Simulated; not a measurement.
`C[Si](F)([SiH3])Cl` + `C=[C]([AlH2])[SiH2]O` → `C[Si]([AlH2])([SiH3])Cl` + `C=C(F)[SiH2]O`  (redistribution)

Computed with an electronic-structure code on PBE0-D4/def2-TZVP structures; ΔE is electronic, products minus reactants. CBS: MP2 limit from def2 TZ/QZ plus the TZ coupled-cluster correction, frozen cores. DFT in def2-TZVPP. B3LYP here is the variant with VWN-RPA as its local correlation; programs differ in this. One conformer a species, not always the lowest.

```json
{"level": "r2SCAN-D4", "ΔE (eV)": "2.31", "difference from CCSD(T)/CBS": "-0.15"}
{"level": "B3LYP-D4", "ΔE (eV)": "2.33", "difference from CCSD(T)/CBS": "-0.13"}
{"level": "ωB97X-V", "ΔE (eV)": "2.33", "difference from CCSD(T)/CBS": "-0.13"}
{"level": "ωB97M-V", "ΔE (eV)": "2.43", "difference from CCSD(T)/CBS": "-0.03"}
{"level": "B2PLYP", "ΔE (eV)": "2.44", "difference from CCSD(T)/CBS": "-0.02"}
{"level": "PBE", "ΔE (eV)": "2.06", "difference from CCSD(T)/CBS": "-0.40"}
{"level": "r2SCAN", "ΔE (eV)": "2.31", "difference from CCSD(T)/CBS": "-0.15"}
{"level": "B3LYP", "ΔE (eV)": "2.32", "difference from CCSD(T)/CBS": "-0.14"}
{"level": "SCS-MP2/def2-TZVPP", "ΔE (eV)": "2.55", "difference from CCSD(T)/CBS": "0.09"}
{"level": "CCSD/def2-TZVPP", "ΔE (eV)": "2.45", "difference from CCSD(T)/CBS": "-0.01"}
{"level": "CCSD(T)/def2-TZVPP", "ΔE (eV)": "2.43", "difference from CCSD(T)/CBS": "-0.03"}
{"level": "HF/def2-QZVPP", "ΔE (eV)": "2.57", "difference from CCSD(T)/CBS": "0.11"}
{"level": "MP2/def2-QZVPP", "ΔE (eV)": "2.63", "difference from CCSD(T)/CBS": "0.17"}
{"level": "HF/CBS(def2)", "ΔE (eV)": "2.58", "difference from CCSD(T)/CBS": "0.12"}
{"level": "MP2/CBS(def2)", "ΔE (eV)": "2.64", "difference from CCSD(T)/CBS": "0.18"}
{"level": "CCSD/CBS(def2)", "ΔE (eV)": "2.49", "difference from CCSD(T)/CBS": "0.03"}
{"level": "CCSD(T)/CBS", "ΔE (eV)": "2.46", "difference from CCSD(T)/CBS": "0"}
```

Largest T1 diagnostic among the species: 0.012.

From PBE to PBE0 (25 % exact exchange), in def2-TZVPP and without D4, ΔE moves by +0.13 eV.

CCSD(T)/CBS has its own doubt, a few kJ/mol and more with outer-core shells, so smaller differences from it don't rank the levels.

Wall times of runs on species here (10 to 13 atoms): PBE0-D4/def2-TZVPP single point (4 runs), 3.3 to 6 s each; B3LYP-D4/def2-TZVPP single point (4 runs), 4.9 to 9.5 s each; B97M-V/def2-TZVPP single point (2 runs), 9.5 to 11 s each; wB97M-V/def2-TZVPP single point (4 runs), 12 to 21 s each; PBE0-D4/def2-TZVP relaxation (4 runs), 31 s to 5.1 min each; PBE0-D4/def2-TZVP vibrational analysis (2 runs), 2.9 to 3 min each. They ran on 4 threads of Arm Neoverse V1 or Intel Xeon Platinum 8375C (where recorded). Some hosts were shared, and the program was a development build.
